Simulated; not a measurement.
Spin states of [Ga(Me)Cl]+ ([CH3][Ga+][Cl]). Each multiplicity (1, 3) was relaxed separately from this start (or a copy with other small noise):

```xyz
6

Ga     0.1631    -0.9266     0.7763
C     -0.1254     0.6469    -0.5540
H     -0.9622     1.2967    -0.2117
H     -0.2943     0.2267    -1.5420
H      0.8183     1.2664    -0.5683
Cl     0.4006    -2.5101     2.0998
```

Charge 1. Energies are electronic, without zero-point terms. Only these multiplicities were tried. The multiplicity alone is fixed; the spatial state is the one that the search reached.

Question: Which multiplicity is lowest with r2SCAN/def2-TZVP (unrestricted), and by how much?

Answer: Singlet < triplet. The singlet lies lowest; the triplet follows 67.2 kcal/mol above it.

| state | ΔE (kcal/mol) | <S²> | point group | bonding | Hessian |
|---|---|---|---|---|---|
| singlet | 0.0 | 0.00 | C3v | same bonds, linear | minimum |
| triplet | 67.2 | 2.01 | Cs | same bonds, bent, 93° | minimum |

- singlet: distances Ga1–C2 1.906 Å, Ga1–Cl6 2.036 Å; angles at Ga1 180°.
- triplet: distances Ga1–C2 2.288 Å, Ga1–Cl6 2.120 Å; angles at Ga1 93°.
